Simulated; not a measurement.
Reactions of C2H6ClNSi, SMILES `C[Si]1(Cl)CN1`.

Computed with an electronic-structure code on PBE0-D4/def2-TZVP structures; ΔE is electronic, products minus reactants. CBS: MP2 limit from def2 TZ/QZ plus the TZ coupled-cluster correction, frozen cores. This one scheme is used for every species. Triplets are unrestricted, without spin–orbit coupling. def2 core potentials past Kr. For In outer-core shells are correlated without core-valence functions, which leaves a few kJ/mol of doubt a bond. Each species was taken in one conformer, which may not be the lowest.

(1) Order these by ΔE at CCSD(T)/CBS, lowest first. (Estimate.)
A. `C[Si]1(Cl)CN1` + SiH₄ → `[SiH3][Si]1(Cl)CN1` + CH₄
B. `C[Si]1(Cl)CN1` + `C=C([SiH3])S` → `C=C([SiH3])SC` + `Cl[SiH]1CN1`
C. `C[Si]1(Cl)CN1` + `[OH][In]([SH])[Cl]` → `O[Si]1(Cl)CN1` + `[CH3][In]([SH])[Cl]`
D. `C[Si]1(Cl)CN1` → `[CH2]` (triplet) + `Cl[SiH]1CN1`
E. `C[Si]1(Cl)CN1` + H₂ → `Cl[SiH]1CN1` + CH₄
F. `C[Si]1(Cl)CN1` → `N=C([SiH3])CCl`
G. `C[Si]1(Cl)CN1` + H₂O → `O[Si]1(Cl)CN1` + CH₄
H. `C[Si]1(Cl)CN1` + H–F → `C[Si]1(F)CN1` + HCl

Largest T1 diagnostic: 0.015, for `[OH][In]([SH])[Cl]`.

## Answers

(1) G (-23.0 kcal/mol), C (-14.7 kcal/mol), H (-8.9 kcal/mol), E (-4.0 kcal/mol), A (-1.1 kcal/mol), B (+12.9 kcal/mol), F (+44.7 kcal/mol), D (+116.3 kcal/mol).

Wall-clock times of runs on species here (2 to 13 atoms): PBE0-D4/def2-TZVP vibrational analysis (11 runs), 0.15 s to 2.9 min each; PBE0-D4/def2-TZVP relaxation (17 runs), 0.15 to 39 s each. They ran on 2 to 4 threads of various AMD EPYC, Arm Neoverse and Intel Xeon processors (where recorded). Some hosts were shared, and the program was a development build.
